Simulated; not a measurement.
All-electron atom: the lawrencium ion Lr3+ in [Rn] 5f13.5 6f0.5 (fractional occupations, a model configuration).

Method: Dirac Kohn-Sham, PBEsol, spin-unpolarised, spherical densities, finite nucleus; open shells fill j = l - 1/2 first; Fermi nuclear charge, rms radius 5.95 fm (estimated from 0.836 A^(1/3) + 0.57 fm); computed with a radial shooting solver on a logarithmic mesh with Libxc functionals.

Energy parts (eV):
total: -1026297.96
kinetic: 1350477.94
electron-nucleus: -2734017.65
Hartree: 373151.25
exchange-correlation: -15909.51

Orbitals (lengths in bohr, moments of r in powers of bohr; <r^-3> diverges for s and p1/2; r(max) is where P^2 peaks):
| orbital | occ. | eigenvalue (eV) | <r^-3> | r(max) | <r^2> | <r> |
|---|---|---|---|---|---|---|
| 1s1/2 | 2 | -153235.9 | - | 0.006499 | 0.0001872 | 0.01144 |
| 2s1/2 | 2 | -29961.28 | - | 0.04046 | 0.002701 | 0.04706 |
| 2p1/2 | 2 | -29066.48 | - | 0.02772 | 0.001800 | 0.03733 |
| 2p3/2 | 4 | -22239.94 | 53690 | 0.03820 | 0.002953 | 0.04918 |
| 3s1/2 | 2 | -7847.065 | - | 0.1152 | 0.01761 | 0.1234 |
| 3p1/2 | 2 | -7423.489 | - | 0.1056 | 0.01557 | 0.1149 |
| 3p3/2 | 4 | -5805.004 | 14010 | 0.1262 | 0.02157 | 0.1361 |
| 3d3/2 | 4 | -5138.851 | 2522 | 0.09607 | 0.01595 | 0.1165 |
| 3d5/2 | 6 | -4835.394 | 1800 | 0.1013 | 0.01750 | 0.1225 |
| 4s1/2 | 2 | -2146.875 | - | 0.2551 | 0.07989 | 0.2657 |
| 4p1/2 | 2 | -1946.622 | - | 0.2498 | 0.07838 | 0.2620 |
| 4p3/2 | 4 | -1501.375 | 3933 | 0.2883 | 0.1036 | 0.3019 |
| 4d3/2 | 4 | -1186.129 | 681.1 | 0.2746 | 0.1001 | 0.2947 |
| 4d5/2 | 6 | -1108.538 | 470.7 | 0.2851 | 0.1076 | 0.3059 |
| 4f5/2 | 6 | -693.0188 | 123.9 | 0.2363 | 0.09572 | 0.2873 |
| 4f7/2 | 8 | -671.0849 | 114.0 | 0.2408 | 0.09914 | 0.2926 |
| 5s1/2 | 2 | -526.1722 | - | 0.5155 | 0.3214 | 0.5359 |
| 5p1/2 | 2 | -441.5016 | - | 0.5241 | 0.3398 | 0.5497 |
| 5p3/2 | 4 | -322.9023 | 1039 | 0.5997 | 0.4497 | 0.6327 |
| 5d3/2 | 4 | -199.1266 | 156.2 | 0.6306 | 0.5349 | 0.6862 |
| 5d5/2 | 6 | -181.7497 | 105.5 | 0.6538 | 0.5791 | 0.7140 |
| 6s1/2 | 2 | -100.9342 | - | 1.072 | 1.523 | 1.168 |
| 6p1/2 | 2 | -74.7342 | - | 1.151 | 1.848 | 1.283 |
| 6p3/2 | 4 | -55.3652 | 158.2 | 1.364 | 2.639 | 1.534 |
| 5f5/2 | 6 | -44.0786 | 16.22 | 0.7542 | 1.095 | 0.9550 |
| 5f7/2 | 7.5 | -41.3457 | 14.45 | 0.7703 | 1.166 | 0.9842 |
| 6f5/2 | 0.5 | -10.6345 | 0.3429 | 4.276 | 24.69 | 4.698 |
| 6f7/2 | 0 | -10.5760 | 0.3361 | 4.319 | 25.12 | 4.741 |

The highest occupied level is 6f5/2 at -10.634 eV. Summed over all electrons, <r^2> = 57.18 bohr^2, which gives a Langevin (diamagnetic) susceptibility term of -45.3 x 10^-6 cm^3/mol.

Cost: the calculation behind this needed 0.28 s of wall time on one thread (processor not recorded).
